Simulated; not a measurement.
**One elementary step**

Start structure (CH9NSSi, closed shell), relaxed at PBE0-D4/def2-TZVP:

Si1  (-1.337, -0.093, 0.989)
N2  (-0.528, 0.246, -0.500)
C3  (0.098, -0.812, -1.275)
H4  (-1.842, 1.197, 1.521)
H5  (-0.346, -0.702, 1.915)
H6  (-2.480, -1.046, 0.870)
H7  (1.290, 1.211, 0.140)
S8  (2.530, 1.655, 0.463)
H9  (-0.942, 0.962, -1.079)
H10  (-0.615, -1.409, -1.856)
H11  (0.626, -1.491, -0.600)
H12  (0.843, -0.400, -1.959)
H13  (2.703, 0.683, 1.372)
(Å)

The step: CH₇NSi ([CH3][NH][SiH3]) + H₂S → SiH₄S ([SiH3][SH]) + CH₅N ([CH3][NH2]); bonds formed: Si1–S8, N2–H7; bonds broken: Si1–N2, H7–S8. Computed with an electronic-structure code (basis: def2-TZVPP and def2-QZVPP); correlated methods freeze the cores. Extrapolation: Hartree–Fock as exp(−7.88 √X), correlation as X^−2.97. Energies below are by CCSD(T) at an estimated basis limit (MP2 extrapolated from triple and quadruple zeta, plus CCSD(T) − MP2 in triple zeta).

What are the electronic barrier and the energy of the step, from the start structure to the end structure? (To be estimated.)

The calculation gives: Barrier 72.6 kJ/mol; step energy -19.1 kJ/mol (downhill); reverse barrier, their difference, 91.7 kJ/mol. Barrier and step energy count from the start structure, the reverse barrier from the end structure.

The saddle point: One imaginary mode of 194i cm⁻¹.
```
  pair  start (Å)  saddle (Å)  end (Å)
Si1–S8       4.28        2.95     2.14
 N2–H7       2.16        1.13     1.01
Si1–N2       1.73        1.85     2.69
 H7–S8       1.36        1.85     3.00
```

Zero-point energy (harmonic, PBE0-D4): ZPE is 252.8 kJ/mol at the start and 258.2 kJ/mol at the saddle, so the barrier goes from 72.6 to 78.0 kJ/mol.

No T1 diagnostic of these runs exceeds 0.011.

Labels in which every atom is bracketed show which atoms are joined, not bond orders.

For scale, one of the runs: CCSD(T)/def2-TZVPP, 272 basis functions, launched by `dft run in.yaml --threads 8 --pin off --events-out ev --progress --plain --max-ram 19148MiB`. Hardware: 8 CPU threads of an Intel Xeon 6975P-C, shared host. Wall time 22 s; peak host memory 7.5 GiB.
